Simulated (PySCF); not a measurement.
A side-by-side comparison of computed properties.

First species: C₁₂H₁₁BO.
Cartesian coordinates in Å at the PBE0-D3(BJ)/def2-SVP level; atoms count from 1:
```xyz
25
C12H11BO angstrom
O      0.5830    1.3889    1.9519
B      0.5074    0.4339    0.9845
C      1.8244   -0.2648    0.4789
C      2.8707   -0.5487    1.3741
C      4.0569   -1.1388    0.9436
C      4.2292   -1.4442   -0.4062
C      3.2099   -1.1635   -1.3158
C      2.0195   -0.5891   -0.8742
C     -0.9219    0.1065    0.4373
C     -1.2105   -1.0923   -0.2359
C     -2.4951   -1.3705   -0.6991
C     -3.5181   -0.4432   -0.5043
C     -3.2563    0.7541    0.1636
C     -1.9733    1.0193    0.6334
H      1.4928    1.5921    2.1945
H      2.7501   -0.3229    2.4394
H      4.8500   -1.3626    1.6615
H      5.1597   -1.9030   -0.7497
H      3.3439   -1.3962   -2.3752
H      1.2271   -0.3739   -1.5961
H     -0.4160   -1.8281   -0.3869
H     -2.7006   -2.3129   -1.2129
H     -4.5258   -0.6554   -0.8711
H     -4.0587    1.4796    0.3197
H     -1.7692    1.9517    1.1662
```

Second species: SiEt2(NHiPr)2, C10H26N2Si.
InChI=1S/C10H26N2Si/c1-7-13(8-2,11-9(3)4)12-10(5)6/h9-12H,7-8H2,1-6H3

Levels: B3LYP/def2-SVPD for HOMO energy, LUMO energy, HOMO–LUMO gap and static isotropic polarisability; TDDFT B3LYP/def2-SVPD for lowest singlet excitation; TDA B3LYP/def2-SVPD for lowest triplet excitation (Tamm–Dancoff). Geometries: PBE0-D3(BJ)/def2-SVP. Each structure is a single optimised conformer of the isolated species, non-relativistic unless stated. Electronic properties by PySCF.

Dipoles, sizes and rotational constants follow the conformer. The torsions of the flexible species, by atom-mapped SMILES:
- `[OH:1][B:2]([c:3]1[cH:4][cH:5][cH:6][cH:7][cH:8]1)[c:9]1[cH:10][cH:11][cH:12][cH:13][cH:14]1`: O1–B2–C3–C4 37°, O1–B2–C9–C10 -160°, H–O1–B2–C3 4°

Question: Which has the higher static isotropic polarisability?

Answer: The second: 164.0 au against 157.6 au, a difference of 6.4 au.

Question: Which has the higher HOMO–LUMO gap?

Answer: The second: 6.15 eV against 5.46 eV, a difference of 0.69 eV.

Question: Which of the two has the higher T1 energy, and by how much?

Answer: The second: 5.21 eV against 3.83 eV, a difference of 1.38 eV.

Question: Which of the two has the higher LUMO energy, and by how much?

Answer: The second: 0.18 eV against -1.54 eV, a difference of 1.72 eV.

Question: Which has the higher HOMO energy?

Answer: The second: -5.97 eV against -7.00 eV, a difference of 1.03 eV.

Question: Which of the two has the higher S1 energy, and by how much?

Answer: The second: 5.33 eV against 4.76 eV, a difference of 0.57 eV.

On the first: The vertical singlet–triplet gap S1 − T1 is 0.93 eV (TDDFT singlet less Tamm–Dancoff triplet). The polarisability is 23.35 Å³ as a volume (1 au = 0.148185 Å³), or 1.64 au for each of the 96 electrons.

On the second: No computed singlet falls in the visible range (750 to 380 nm, 1.65 to 3.26 eV); S1 lies 2.07 eV above its blue end. The principal polarisabilities are 154.2, 168.5 and 169.5 au; their mean is the isotropic value.

Timing: of two timed runs behind this (TDDFT B3LYP/def2-SVPD; inputs of 25 to 39 atoms), the shorter took 78 s of wall time and the longer 2.9 min, on 2 threads of Intel Xeon 6975P-C. The hosts were shared, so the times are rough.
